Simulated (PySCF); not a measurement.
A side-by-side comparison of computed properties.

First species: C7H12F (charge +1).
Atom-mapped SMILES: `[F:1][CH2:2][C+:3]1[CH2:4][CH2:5][CH2:6][CH2:7][CH2:8]1` (hydrogens: H9, H10 on C2; H11, H12 on C4; H13, H14 on C5; H15, H16 on C6; H17, H18 on C7; H19, H20 on C8)

Geometry (GFN2-xTB, Å), atoms numbered from 1 in this order:
```xyz
20
C7H12F angstrom
F      2.571   -1.826    0.343
C      2.346   -0.512    0.090
C      0.933   -0.242   -0.200
C     -0.041   -1.304   -0.110
C     -1.474   -0.826   -0.267
C     -1.679    0.386    0.646
C     -0.776    1.547    0.237
C      0.482    1.083   -0.560
H      3.001   -0.210   -0.742
H      2.672    0.061    0.975
H      0.114   -1.847    0.836
H      0.217   -2.084   -0.844
H     -1.681   -0.543   -1.301
H     -2.164   -1.625    0.001
H     -1.460    0.085    1.672
H     -2.721    0.698    0.610
H     -1.318    2.261   -0.381
H     -0.423    2.078    1.121
H      1.268    1.837   -0.530
H      0.127    0.993   -1.598
```

Second species: C6H5 (charge +1).
Geometry (GFN2-xTB, Å), atoms numbered from 1 in this order:
```
atom  x, y, z in Å
C1    -2.5312   -0.2924    0.5914
C2    -1.1663   -0.1351    0.2766
C3     0.0170   -0.0007    0.0036
C4     1.3174    0.1500   -0.2989
C5     2.6288   -0.3529   -0.3980
C6     2.3959    0.9293   -0.7593
H7    -2.9235    0.6163    1.0521
H8    -3.0877   -0.4530   -0.3369
H9    -2.6895   -1.1512    1.2445
H10    3.2981   -1.1744   -0.2719
H11    2.7464    1.8669   -1.1291
```

Levels: PBE0/def2-SVPD for HOMO energy, LUMO energy, HOMO–LUMO gap and static isotropic polarisability; TDDFT PBE0/def2-SVPD for lowest singlet excitation; TDA PBE0/def2-SVPD for lowest triplet excitation (Tamm–Dancoff). Geometries: GFN2-xTB. Each species is one conformer at its optimised geometry, gas phase, non-relativistic unless stated; the electronic structure was computed with PySCF and density fitting.

Values for the first species:

| Property | Result |
| --- | --- |
| HOMO energy | -13.63 eV |
| LUMO energy | -8.42 eV |
| HOMO–LUMO gap | 5.21 eV |
| Lowest singlet excitation | 3.93 eV |
| Lowest triplet excitation (Tamm–Dancoff) | 3.73 eV |
| Static isotropic polarisability | 77.2 au |

Task: Estimate the same properties for the second species, and the change in each.

Result: 
| property | first | second | second less first |
| --- | --- | --- | --- |
| HOMO energy | -13.63 eV | -12.79 eV | +0.84 eV |
| LUMO energy | -8.42 eV | -7.51 eV | +0.91 eV |
| HOMO–LUMO gap | 5.21 eV | 5.28 eV | +0.07 eV |
| lowest singlet excitation | 3.93 eV | 3.45 eV | -0.48 eV |
| lowest triplet excitation (Tamm–Dancoff) | 3.73 eV | 3.13 eV | -0.60 eV |
| static isotropic polarisability | 77.2 au | 67.3 au | -9.9 au |

On the first: The principal polarisabilities are 62.1, 79.1 and 90.4 au; their mean is the isotropic value. In wavenumbers S1 is 31700 cm⁻¹ (1 eV = 8065.54 cm⁻¹).

On the second: The vertical singlet–triplet gap S1 − T1 is 0.32 eV (TDDFT singlet less Tamm–Dancoff triplet; S1: HOMO→LUMO, weight 0.99; T1: HOMO→LUMO, weight 0.98). The principal polarisabilities are 36.3, 46.9 and 118.6 au; their mean is the isotropic value.

Of two timed runs behind this (TDDFT PBE0/def2-SVPD; inputs of 11 to 20 atoms), the shorter took 25 s of wall time and the longer 46 s, on one thread of Arm Neoverse V2 (where recorded). Some hosts were shared with other jobs.
